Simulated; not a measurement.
`C[Se]C=N` + `S=CCCS` → `C[Se]CC=S` + `N=CCS`  (formal exchange of groups at the Se–C bond)

Computed with an electronic-structure code on PBE0-D4/def2-TZVP structures; ΔE is electronic, products minus reactants. CBS: MP2 limit from def2 TZ/QZ plus the TZ coupled-cluster correction, frozen cores. Functionals use def2-TZVPP. B3LYP here is the variant with VWN-RPA as its local correlation; programs differ in this. For Se outer-core shells are correlated without core-valence functions, which leaves a few kJ/mol of doubt a bond. Scalar relativity is left out up to krypton. Each species was taken in one conformer, which may not be the lowest.

```csv
level,ΔE (kJ/mol)
PBE,-10.8
r2SCAN,-11.2
B3LYP,-10.4
MP2/def2-QZVPP,-15.8
```

Task: What does CCSD(T)/CBS give? (An estimate is asked.)

Result: the program gave: -14.3 kJ/mol. The listed levels differ from it by 3.5, 3.1, 3.9, -1.5 kJ/mol.

Largest T1 diagnostic among the species: 0.014.

The D4 term adds −3.5 kJ/mol with B3LYP and −1.8 kJ/mol with PBE0; it sums over pairs of atoms, weighted by their polarisabilities, and B3LYP, whose exchange is more repulsive, gets the larger term.

CCSD(T)/CBS has its own doubt, a few kJ/mol and more with outer-core shells, so smaller differences from it don't rank the levels.

Wall times of runs on species here (9 to 11 atoms): PBE0-D4/def2-TZVPP single point (4 runs), 2.1 to 4.8 s each; CCSD(T)/def2-TZVPP single point (4 runs), 81 s to 5.9 min each. They ran on 2 to 4 threads of Arm Neoverse V1 or Arm Neoverse V2. The hosts were shared, so the times are rough. The program was a development build.
